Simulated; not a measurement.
The europium ion Eu3+, configuration [Xe] 4f6. Calculated with a radial shooting solver on a logarithmic mesh with Libxc functionals: scalar-relativistic Kohn-Sham, BLYP, spin-polarised, spherical densities, finite nucleus; open shells are filled with parallel spins first (spin-orbit coupling, left out, can overturn this in heavy ions); Fermi nuclear charge, rms radius 5.1115 fm.

Unscreened Slater integrals over Kohn-Sham orbitals (cm^-1). They are taken over the spin-up orbitals.

integral    value
F0(4f,4f)  235180
F2(4f,4f)  110840
F4(4f,4f)   69339
F6(4f,4f)   49826
F0(4f,5p)  152300
F2(4f,5p)   53877
G2(4f,5p)   28561
G4(4f,5p)   22052
F0(4f,5s)  169810
G3(4f,5s)   33011
F0(4f,4d)  263830
F2(4f,4d)  125730
F4(4f,4d)   80079
G1(4f,4d)  148020
G3(4f,4d)   92746
G5(4f,4d)   65519
F0(5p,5p)  127680
F2(5p,5p)   68966
F0(5p,5s)  136110
G1(5p,5s)   91285
F0(5p,4d)  159620
F2(5p,4d)   45174
G1(5p,4d)   12604
G3(5p,4d)   12313
F0(5s,5s)  147010
F0(5s,4d)  179890
G2(5s,4d)   19229
F0(4d,4d)  303460
F2(4d,4d)  154300
F4(4d,4d)  103240

Derived for the open shells (J is the average intra-shell exchange parameter used in DFT+U). 4f: F4/F2 = 0.626, F6/F2 = 0.450, J = (286 F2 + 195 F4 + 250 F6)/6435 = 8963 cm^-1.

Timing: the calculation behind this took 0.33 s of wall time on one thread (processor not recorded).
